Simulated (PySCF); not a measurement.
Al2(mu-H)2(F)4 (Al2F4H2), SMILES [F][AlH][F].[F][AlH][F] (of the two monomers; the molecule is their bridged dimer), neutral, multiplicity 1.

Coordinates come from a B3LYP-D3(BJ)/def2-SVP optimisation. The isomer is the one that the SMILES or the coordinates give; other isomers of the formula were not compared.

Computed with PBE0/def2-TZVP in PySCF.

Gas-phase values at a fixed geometry.

```yaml
total_energy: -885.34211 hartree
point_group: D2h
highest_occupied_level: -10.66 eV
lowest_empty_level: -1.89 eV
orbital_gap: 8.77 eV
dipole_moment: 0.00 D
quadrupole, principal values (traceless, Buckingham form, about the centre of nuclear charge): -8.97, -5.98, 14.95 D·Å
mean_static_polarisability: 41.8 bohr³ (6.19 Å³)
polarisability_principal_values: 37.5, 39.6, 48.3 bohr³
```
